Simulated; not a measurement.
Reaction (ligand exchange at the Si–C bond): `BC[SiH2]O` + H–F → `O[SiH2]F` + `BC`

Computed with an electronic-structure code on PBE0-D4/def2-TZVP structures; ΔE is electronic, products minus reactants. CBS: MP2 limit from def2 TZ/QZ plus the TZ coupled-cluster correction, frozen cores. This one scheme is used for every species. Functionals use def2-TZVPP. One conformer a species, not always the lowest.

```json
{"level": "revPBE", "ΔE (eV)": "-1.37"}
{"level": "SCS-MP2/def2-QZVPP", "ΔE (eV)": "-1.48"}
```

Question: What does CCSD(T)/CBS give? (Estimate.)

Answer: The calculation gave: -1.40 eV. The listed levels differ from it by 0.03, -0.08 eV.

Largest T1 diagnostic among the species: 0.011.

Leaving LDA and LC-ωPBE aside and taking each functional with its dispersion term where it has one, the values, not all of them listed here, spread over 0.28 eV, from BHLYP-D4 to revPBE-D4. LDA lies +0.06 eV from PBE without D4. In def2-TZVPP, CCSD(T) changes the Hartree–Fock value by +0.31 eV (the triples alone add +0.04 eV) and MP2 changes it by +0.32 eV. From BLYP to BHLYP (50 % exact exchange), in def2-TZVPP and without D4, ΔE moves by −0.06 eV.

CCSD(T)/CBS has its own doubt, a few kJ/mol and more with outer-core shells, so smaller differences from it don't rank the levels.

Wall times of runs on species here (2 to 11 atoms): revPBE-D4/def2-TZVPP single point (4 runs), 0.15 to 2.2 s each; PBE0-D4/def2-TZVP vibrational analysis (4 runs), 1.2 s to 2.2 min each. They ran on 2 threads of AMD EPYC 7B13 (where recorded). Some hosts were shared, so the times are rough. The program was a development build.
